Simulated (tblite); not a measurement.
C6H12O2Si.
Z-matrix (Å and degrees, GFN2-xTB geometry), rows numbered from 1:
```
C 
C   1  1.5108
O   2  1.2106  1  122.77
C   2  1.4761  1  114.76  3  -179.01
C   4  1.5166  2  118.99  1  -153.40
C   5  1.4783  4   61.53  2  -105.44
O   6  1.3792  4  118.73  5   108.89
C   7  1.4209  6  113.75  4    90.22
Si  8  1.9065  7  105.05  6  -176.73
H   1  1.0884  2  109.22  3  -115.95
H   1  1.0864  2  110.12  3     4.20
H   1  1.0879  2  110.13  3   125.43
H   4  1.0818  2  116.76  1    -4.31
H   5  1.0791  4  116.58  6   108.52
H   5  1.0781  4  116.98  6  -108.63
H   6  1.0895  4  115.13  5  -109.43
H   8  1.0980  7  110.12  6   -55.61
H   8  1.0979  7  109.76  6    61.73
H   9  1.4622  8  107.87  7    61.54
H   9  1.4597  8  108.63  7   -58.80
H   9  1.4654  8  107.81  7  -179.11
```

Method: GFN2-xTB as coded in tblite; computed harmonic values from a numerical Hessian at the method's own geometry, unscaled. Errors from tens to a few hundred cm⁻¹ against measured bands are possible. Modes of hydrogen on silicon can be 10 to 20 % off. One conformer, not necessarily the lowest.

Harmonic wavenumbers (cm⁻¹): 36.9, 52.9, 69.7, 89.5, 115.1, 127.2, 149.0, 195.4, 278.4, 359.9, 406.6, 434.2, 517.7, 557.2, 578.1, 593.1, 752.9, 757.7, 775.1, 788.9, 802.1, 818.1, 844.8, 894.5, 955.3, 973.4, 1002.3, 1018.6, 1051.4, 1063.2, 1070.5, 1094.5, 1149.4, 1176.8, 1196.6, 1245.1, 1281.8, 1298.0, 1363.6, 1366.8, 1440.7, 1455.2, 1461.8, 1491.2, 1739.9, 2254.9, 2280.4, 2302.6, 2864.1, 2897.3, 2965.8, 3022.1, 3029.1, 3058.6, 3065.7, 3093.8, 3121.3.

A = 2920, B = 572.6, C = 525.9 MHz; mass 144.061 u (most abundant isotopes); point group C1, symmetry number 1.

Question: Zero-point energy?

Answer: Half the sum of the wavenumbers: 35423 cm⁻¹ = 101.28 kcal/mol.

Question: Give the ideal-gas entropy at 298.15 K and 1 bar in the rigid-rotor, harmonic-oscillator model (classical rotation).

Answer: Translation 40.83, rotation 30.28, vibration 38.20: S = 109.3 cal/(mol K).

Question: And Cp and H(298.15 K) − H(0)?

Answer: Cp = 43.77 cal/(mol K), of which vibrations give 35.82 (their classical limit is 57 R = 113.3); H(298.15 K) − H(0) = 8.01 kcal/mol without the zero-point energy, 5.64 from vibrations.

Question: Blend soft modes into free rotors: weight 1/[1 + (100 cm⁻¹/ν̃)⁴] for the oscillator and the rest for a rotor with moment μB/(μ + B), μ = h/(8π²ν), B = 10⁻⁴⁴ kg m². What vibrational entropy results?

Answer: 34.03 cal/(mol K) in place of 38.20, which changes −T·S at 298.15 K by +1.24 kcal/mol.

Question: Which modes carry the vibrational entropy at 298.15 K?

Answer: 36.9 cm⁻¹: 5.42; 52.9 cm⁻¹: 4.71; 69.7 cm⁻¹: 4.16; 89.5 cm⁻¹: 3.67; 115.1 cm⁻¹: 3.18; 127.2 cm⁻¹: 2.99 cal/(mol K); the other 51 give 14.07 together.

Question: How do the functions run with temperature in this model?

Answer: 
```csv
T (K),S (cal/(mol K)),Cp (cal/(mol K)),H − H(0) (kcal/mol),G − H(0) (kcal/mol),ln q(vib)
100,75.8,22.3,1.56,-6.02,2.90
200,94.3,32.3,4.28,-14.58,6.50
300,109.6,44.0,8.09,-24.79,9.77
500,137.2,64.7,19.07,-49.52,15.98
800,172.3,84.3,41.71,-96.12,24.73
1000,192.1,92.7,59.46,-132.60,30.10
```

q(vib) and H(0) count from the zero-point level.

Hindered rotation and anharmonicity are outside this model. Other conformers, if any are populated, would add a mixing term that is left out. The structure is chiral; the term R ln 2 for an equal mix with its mirror image is left out.

Hardware: one thread, Arm Neoverse V1 (aarch64), on a shared host. Cost: 0.91 s. This covers the Hessian and the dipole derivatives.
